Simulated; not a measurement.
Geometry optimisation, RKS B3LYP/def2-SVP.

Input file:

```yaml
crystal:
  periodic: [false, false, false]
  atoms:
    - { symbol: "N", position_ang: [-2.3663, -0.5011, 0.4172] }
    - { symbol: In, position_ang: [-0.8366, -0.9367, 1.6668] }
    - { symbol: B, position_ang: [1.1743, -0.4648, 0.9718] }
    - { symbol: Si, position_ang: [1.27, 0.2358, -0.83] }
    - { symbol: O, position_ang: [0.2555, 1.6508, -0.9008] }
    - { symbol: H, position_ang: [-2.1044, -0.5532, -0.5866] }
    - { symbol: H, position_ang: [-2.0012, 0.457, 0.7431] }
    - { symbol: H, position_ang: [-0.3976, -1.8248, 1.3936] }
    - { symbol: H, position_ang: [1.6352, 0.213, 1.9086] }
    - { symbol: H, position_ang: [2.5755, 0.5264, -1.2216] }
    - { symbol: H, position_ang: [0.6039, -0.7812, -1.7057] }
    - { symbol: H, position_ang: [0.2687, 1.9236, -1.8224] }
basis:
  gaussian: { orbitals: def2-SVP }
hamiltonian:
  xc: b3lyp
relax:
  f_tol: 0.015
  max_steps: 40
```

Run as:

```bash
$ dft run input.yaml --threads 2 --pin off --max-ram 3072MiB --backend cpu --events-out ev --progress --plain --runs-dir out
```

Task: Where does it end, and by what steps?

Result: It did not converge within its limit. After 39 steps the energy has fallen by 13.787 eV; H11 moved furthest, 2.51 Å. The start is strongly strained (largest force component 39 eV/Å).

```
step  energy less start (eV)  largest force component (eV/Å)  accepted
   0                  0.0000                          38.793       yes
   2                -10.8283                           4.475       yes
   4                -12.6197                           0.505       yes
   6                -13.0712                           0.688       yes
   8                -13.2985                           0.643       yes
  10                -13.4604                           0.369       yes
  12                -13.5538                           0.748       yes
  14                -13.6138                           0.186       yes
  16                -13.6454                           0.463       yes
  18                -13.6883                           0.395       yes
  20                -13.7059                           0.743       yes
  22                -13.7429                           0.065       yes
  24                -13.7571                           0.129       yes
  26                -13.7680                           0.320       yes
  28                -13.7740                           0.437       yes
  30                -13.7784                           0.361       yes
  32                -13.7687                           0.526        no
  34                -13.7836                           0.039       yes
  36                -13.7854                           0.129       yes
  38                -13.7864                           0.032       yes
  39                -13.7867                           0.024       yes
```

```xyz
12
Properties=species:S:1:pos:R:3
N -2.507 -0.065 1.349
In -0.867 -1.090 0.670
B 1.203 -0.196 0.935
Si 1.762 0.601 -0.815
O 0.407 0.289 -1.786
H -3.436 -0.289 1.002
H -2.466 0.919 1.600
H -1.322 -2.630 0.004
H 1.869 -0.198 1.939
H 2.026 2.076 -0.747
H 2.985 -0.038 -1.406
H 0.422 0.566 -2.710
```

Run time: 100 s on 2 threads of Intel(R) Xeon(R) 6975P-C (Granite Rapids), with other jobs on the host, peak memory 0.34 GiB.
